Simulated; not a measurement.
Two structures of C2H9FSi, singlet, reached by relaxing down either side of one saddle point (PBE0-D4/def2-TZVP). Energies are electronic, without zero-point energy. Program: an electronic-structure code. Basis: def2-TZVPP and def2-QZVPP. Cores are frozen in the correlated methods. Extrapolation: Hartree–Fock as exp(−7.88 √X), correlation as X^−2.97. First:

Si1  (-0.039, -1.161, -1.291)
F2  (1.400, -0.460, -1.423)
H3  (-0.036, -2.335, -2.200)
H4  (-1.052, -0.177, -1.748)
C5  (-0.321, -1.665, 0.469)
H6  (1.016, 1.725, 0.155)
C7  (0.242, 2.221, 0.739)
H8  (0.445, -2.368, 0.803)
H9  (-0.307, -0.797, 1.131)
H10  (-1.295, -2.153, 0.566)
H11  (-0.738, 1.986, 0.322)
H12  (0.289, 1.884, 1.774)
H13  (0.396, 3.299, 0.704)
(Å)

Second:

```
atom    x (Å)    y (Å)    z (Å)
 Si1  -0.6557  -0.0668  -0.4543
  F2   2.6746  -0.0602  -0.9018
  H3   0.2200  -0.2082  -1.6733
  H4  -2.0489  -0.1464  -0.9725
  C5  -0.2910  -1.4844   0.7021
  H6   1.8373  -0.1270  -1.3025
  C7  -0.3253   1.5977   0.3203
  H8   0.7545  -1.4593   1.0187
  H9  -0.9194  -1.4259   1.5943
 H10  -0.4784  -2.4458   0.2191
 H11  -0.5296   2.4077  -0.3831
 H12  -0.9568   1.7462   1.1998
 H13   0.7190   1.6724   0.6331
```

Problem. Which bonds change from the first to the second?

Solution. CH₅FSi ([CH3][SiH2][F]) + CH₄ → C₂H₈Si (C[SiH2]C) + HF; bonds formed: Si1–C7, F2–H6; bonds broken: Si1–F2, H6–C7.

Problem. Give the saddle point's structure and its height above each. (Judge from chemistry; the value comes from the calculation.)

Solution. Computed: 3.162 eV above the first and 1.759 eV above the second (CCSD(T) at an estimated basis limit (MP2 extrapolated from triple and quadruple zeta, plus CCSD(T) − MP2 in triple zeta)).
```xyz
13
angstrom
Si -0.2666 -0.3017 -0.6124
F 1.7092 -0.1067 -0.5024
H -0.0593 -0.5119 -2.0626
H -1.7168 0.0905 -0.5550
C -0.1753 -1.7352 0.5712
H 1.0492 0.8546 -0.1628
C 0.0655 1.6781 0.1181
H 0.7321 -2.3208 0.4296
H -0.1848 -1.3691 1.6019
H -1.0550 -2.3710 0.4437
H -0.4853 2.1962 -0.6654
H -0.5387 1.5829 1.0191
H 0.9260 2.3141 0.3771
```

The T1 diagnostic stays at or below 0.012.

Labels in which every atom is bracketed show which atoms are joined, not bond orders.

For scale, one of the runs: CCSD(T)/def2-TZVPP, 261 basis functions, launched by `dft run in.yaml --threads 4 --pin off --events-out ev --progress --plain --max-ram 9574MiB`. Time: 3 min of wall clock on 4 CPU threads of an Intel Xeon; the host was shared. Peak host memory: 6.3 GiB.
